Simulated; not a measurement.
Ionisation ladder of curium, from Cm I to Cm XXII. Each ion is in the ground configuration listed by NIST, and IE = E(next ion) - E(this ion). Method: scalar-relativistic Kohn-Sham, PBE, spin-polarised, spherical densities, finite nucleus; open shells are filled with parallel spins first (spin-orbit coupling, left out, can overturn this in heavy ions); Fermi nuclear charge, rms radius 5.8153 fm; computed with a radial shooting solver on a logarithmic mesh with Libxc functionals.

species        configuration  IE, Delta-SCF (eV)  -e(HOMO) (eV)     HOMO  IE, NIST (eV)       kind  error (eV)
Cm I        [Rn] 5f7 6d1 7s2               5.666          2.458    6d up          5.992       exp.      -0.326
Cm II           [Rn] 5f7 7s2              11.972         10.203  7s down           12.4  semi-emp.      -0.428
Cm III              [Rn] 5f8              21.358         14.809  5f down           20.1  semi-emp.      +1.258
Cm IV               [Rn] 5f7              39.918         32.270    5f up           37.7  semi-emp.      +2.218
Cm V                [Rn] 5f6              55.952         47.685    5f up             51     theory      +4.952
Cm VI               [Rn] 5f5              73.108         64.306    5f up             69     theory      +4.008
Cm VII              [Rn] 5f4              106.26         81.977    5f up             97     theory        +9.3
Cm VIII         [Hg] 5f5 6p4              109.86         95.681    5f up            112     theory        -2.1
Cm IX           [Hg] 5f5 6p3              130.11         112.13    5f up            128     theory        +2.1
Cm X            [Hg] 5f5 6p2              138.78         128.71    5f up            144     theory        -5.2
Cm XI           [Hg] 5f4 6p2              159.40         148.95    5f up            167     theory        -7.6
Cm XII          [Hg] 5f3 6p2              180.76         169.95    5f up            190     theory        -9.2
Cm XIII         [Hg] 5f2 6p2              202.82         190.41    6p up            213     theory       -10.2
Cm XIV          [Hg] 5f1 6p2              217.01         209.03    6p up            235     theory       -18.0
Cm XV           [Hg] 5f1 6p1              233.31         225.30    6p up            253     theory       -19.7
Cm XVI              [Hg] 5f1              264.23         252.34    5f up            272     theory        -7.8
Cm XVII                 [Hg]              316.47         307.20       6s            311     theory        +5.5
Cm XVIII  [Xe] 4f14 5d10 6s1              337.20         327.80    6s up            332     theory        +5.2
Cm XIX        [Xe] 4f14 5d10              466.29         452.21       5d            460     theory        +6.3
Cm XX          [Xe] 4f14 5d9              495.31         481.08  5d down            489     theory        +6.3
Cm XXI         [Xe] 4f14 5d8              524.64         510.28  5d down            518     theory        +6.6
Cm XXII        [Xe] 4f14 5d7              554.22         539.76  5d down            550     theory        +4.2

Reference values: NIST Atomic Spectra Database (exp. = measured, semi-emp. = semi-empirical, theory = theoretical value adopted there). Errors are taken from the NIST values before rounding. The ionisation energy per charge of the ion left behind rises most, in proportion, at Cm IV ([Rn] 5f7), from 7.119 to 9.979 eV. Against the entries that are not theoretical the mean signed error is +0.8 % and the largest +6.3 %. Open shells are spherical and high-spin; term and fine-structure splittings are not resolved. Spin-orbit splitting is averaged out at the scalar-relativistic level.

Cost: 23 timed runs behind this needed 0.26 to 0.34 s of wall time each (median 0.29 s), on one thread (processor not recorded).
